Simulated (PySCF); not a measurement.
Peak assignment

Molfile (atoms numbered from 1):
```
C3H8ClFSi2
     RDKit          3D

 15 14  0  0  0  0  0  0  0  0999 V2000
    0.9704   -1.5891   -0.8113 F   0  0  0  0  0  0  0  0  0  0  0  0
    1.1305   -0.3834   -0.1797 C   0  0  0  0  0  0  0  0  0  0  0  0
    2.7418   -0.2470    0.7952 Si  0  0  0  0  0  4  0  0  0  0  0  0
    0.1677    0.5222   -0.3168 C   0  0  0  0  0  0  0  0  0  0  0  0
   -1.1027    0.3296   -1.0661 C   0  0  0  0  0  0  0  0  0  0  0  0
   -2.5296   -0.0956    0.1363 Si  0  0  0  0  0  4  0  0  0  0  0  0
   -2.7442    1.4378    1.4295 Cl  0  0  0  0  0  0  0  0  0  0  0  0
    2.8014   -1.3726    1.7284 H   0  0  0  0  0  0  0  0  0  0  0  0
    2.7069    1.0340    1.4982 H   0  0  0  0  0  0  0  0  0  0  0  0
    3.8695   -0.3098   -0.1362 H   0  0  0  0  0  0  0  0  0  0  0  0
    0.3008    1.4643    0.1926 H   0  0  0  0  0  0  0  0  0  0  0  0
   -1.3447    1.2386   -1.6190 H   0  0  0  0  0  0  0  0  0  0  0  0
   -0.9905   -0.4808   -1.7857 H   0  0  0  0  0  0  0  0  0  0  0  0
   -2.2098   -1.2947    0.9039 H   0  0  0  0  0  0  0  0  0  0  0  0
   -3.7719   -0.2456   -0.6185 H   0  0  0  0  0  0  0  0  0  0  0  0
  1  2  1  0
  2  3  1  0
  2  4  2  0
  4  5  1  0
  5  6  1  0
  6  7  1  0
  3  8  1  0
  3  9  1  0
  3 10  1  0
  4 11  1  0
  5 12  1  0
  5 13  1  0
  6 14  1  0
  6 15  1  0
M  END
```

Method: structure optimised with GFN2-xTB, shieldings: GIAO PBE0/pcSseg-1, in PySCF 2.14.0 with density-fitted response routines (one averaged value for each set of equivalent atoms, one conformer, gas phase, non-relativistic Hamiltonian).

Scale: TMS for 13C and 1H (reference shieldings calculated alike).

Q: Assign these signals to the numbered atoms. 13C{1H} NMR (computed): δ 169.0, 129.4, 19.1.

A: 
169.0 → C2, fully substituted alkene carbon
129.4 → C4, alkene CH: an sp2 carbon of a C=C bond
19.1 → C5, allylic sp3 CH2 bonded to Si

Q: Assign these signals to the numbered atoms. 1H NMR (500 MHz, computed): δ 5.78 (m, 1H), 5.14 (t, 2H), 4.23 (m, 3H), 2.12 (m, 2H).

A: 
| δ (ppm) | atoms | environment | reason |
| --- | --- | --- | --- |
| 5.78 | H11 | hydrogen on an alkene CH | attached to an sp2 carbon and in the plane of the double bond |
| 5.14 | H14/H15 | hydrogen on a silicon bonded to C, Cl | – |
| 4.23 | H8/H9/H10 | hydrogen on a silicon bonded to C | – |
| 2.12 | H12/H13 | hydrogen on an allylic sp3 CH2 bonded to Si | allylic position |

Splittings by 19F in the carbon and heteronuclear signals aren't shown, as no couplings were computed. Shifts are as computed. Against solution values, carbons near 30 ppm lie about +3 ppm off and those near 130 ppm about +5 ppm. Of 1309 compounds with measured shifts, 239 miss one by over three times the rms of a fit or turn the order of signals round; such compounds aren't used in these exercises. Multiplicities follow the n + 1 count of equivalent neighbours, as no J values were calculated; m marks all less simple cases, F and P coupling included.

The PBE0/pcSseg-1 NMR shielding run behind this (15 atoms in its input) needed 51 s (wall time) on one thread of Arm Neoverse N1, with a peak memory of 0.81 GiB. The host was shared, so the time is rough.
